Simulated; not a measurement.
C3H11AlFN (`C[NH2+][Al-]([CH3])([CH3])[F]`). Total charge 0; spin multiplicity 1. The structure was optimised at the PBE0-D4/def2-TZVP level. It is one conformer, not always the lowest.

```xyz
17

C     0.081   -1.760    0.957
N    -0.994   -0.834    0.577
Al   -0.427    0.857   -0.424
C     0.359    0.156   -2.085
C     0.695    1.802    0.886
F    -2.003    1.443   -0.571
H     0.603   -2.082    0.057
H    -0.294   -2.638    1.488
H     0.791   -1.234    1.594
H    -1.505   -0.521    1.398
H    -1.676   -1.300   -0.014
H     1.309   -0.365   -1.919
H    -0.307   -0.535   -2.614
H     0.575    0.970   -2.785
H     0.953    2.803    0.525
H     1.645    1.292    1.078
H     0.196    1.944    1.851
```

Task: What is the dipole moment at ωB97M-V/def2-TZVPP? (Best estimate.)

Result: the program gave: 5.43 D, with components (0.15, -4.76, 2.62) D in this frame, pointing from negative to positive charge.

Task: And with PBE, r2SCAN, B3LYP? (Estimate.)

Result: The calculation gave: PBE 5.33 D, r2SCAN 5.41 D, B3LYP 5.44 D.

Task: Give the Mulliken charges with ωB97M-V, B3LYP, r2SCAN in def2-TZVPP. (Estimate.)

Result: Computed: 
```json
{"atom": "C1", "ωB97M-V": "-0.28", "B3LYP": "-0.24", "r2SCAN": "-0.11"}
{"atom": "N2", "ωB97M-V": "-0.11", "B3LYP": "-0.10", "r2SCAN": "-0.09"}
{"atom": "Al3", "ωB97M-V": "0.64", "B3LYP": "0.64", "r2SCAN": "0.62"}
{"atom": "C4", "ωB97M-V": "-0.58", "B3LYP": "-0.50", "r2SCAN": "-0.43"}
{"atom": "C5", "ωB97M-V": "-0.58", "B3LYP": "-0.50", "r2SCAN": "-0.43"}
{"atom": "F6", "ωB97M-V": "-0.39", "B3LYP": "-0.41", "r2SCAN": "-0.41"}
{"atom": "H7", "ωB97M-V": "0.15", "B3LYP": "0.13", "r2SCAN": "0.09"}
{"atom": "H8", "ωB97M-V": "0.14", "B3LYP": "0.12", "r2SCAN": "0.08"}
{"atom": "H9", "ωB97M-V": "0.15", "B3LYP": "0.13", "r2SCAN": "0.09"}
{"atom": "H10", "ωB97M-V": "0.14", "B3LYP": "0.15", "r2SCAN": "0.15"}
{"atom": "H11", "ωB97M-V": "0.14", "B3LYP": "0.15", "r2SCAN": "0.15"}
{"atom": "H12", "ωB97M-V": "0.09", "B3LYP": "0.07", "r2SCAN": "0.05"}
{"atom": "H13", "ωB97M-V": "0.09", "B3LYP": "0.07", "r2SCAN": "0.04"}
{"atom": "H14", "ωB97M-V": "0.11", "B3LYP": "0.08", "r2SCAN": "0.06"}
{"atom": "H15", "ωB97M-V": "0.11", "B3LYP": "0.08", "r2SCAN": "0.06"}
{"atom": "H16", "ωB97M-V": "0.09", "B3LYP": "0.07", "r2SCAN": "0.05"}
{"atom": "H17", "ωB97M-V": "0.09", "B3LYP": "0.07", "r2SCAN": "0.04"}
```

B3LYP here is the variant with VWN-RPA as its local correlation; programs differ in this.

Wall times of runs on this molecule (17 atoms): PBE0-D4/def2-TZVPP single point, 4.6 s; B97M-V/def2-TZVPP single point, 14 s; wB97M-V/def2-TZVPP single point, 18 s; PBE0-D4/def2-TZVP relaxation, 41 s. They ran on 4 threads of Arm Neoverse V2. The hosts were shared, so the times are rough. The program was a development build.
